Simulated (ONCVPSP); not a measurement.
## Pseudopotential generation for Tm (Z = 69): ONCV, PBEsol, fully relativistic.

- Element: thulium (Tm)
- Generator: ONCVPSP 4.0.1
- Type: optimised norm-conserving Vanderbilt (ONCV)
- Functional: PBEsol
- Relativity: fully relativistic
- Frozen core: [Kr] 4d10
- Valence charge: 23
- Reference configuration: 4f12.5 5s2 5p6 5d0.5 6s2
- Partial waves: 5s+6s: rc 1.80 bohr, ncon 4, nbas 8, qcut 7.9 1/bohr, 2 projectors; 5p: rc 1.35 bohr, ncon 3, nbas 6, qcut 6.4 1/bohr, 2 projectors, debl 2.9 Ha; 5d: rc 2.65 bohr, ncon 5, nbas 9, qcut 6.6 1/bohr, 1 projector; 4f: rc 0.85 bohr, ncon 5, nbas 10, qcut 16.4 1/bohr, local
- Local potential: the f channel
- Core correction: polynomial model core, fcfact 0.65

Open shells are filled in proportion to 2j + 1.

All-electron outer shells of the reference configuration (PBEsol, scalar-relativistic, ld1.x):

```
shell  level (eV)  outermost node (bohr)  outermost maximum (bohr)
   4d     -175.09                   0.24                      0.50
   5s      -55.62                   0.59                      1.08
   5p      -28.75                   0.63                      1.24
   4f       -6.31                      –                      0.49
   6s       -4.26                   1.48                      3.21
   5d       -1.43                   0.71                      1.97
```

Problem. Is a potential produced?

Solution. No. ONCVPSP 4.0.1 stopped with "oncvpsp_r: lschvkbb convergence ERROR, n= 4 l= 3": the bound-state solver with the separable projectors failed.

Time and hardware: the ONCVPSP run behind this lasted 2.5 s of wall time on one thread (processor not recorded).
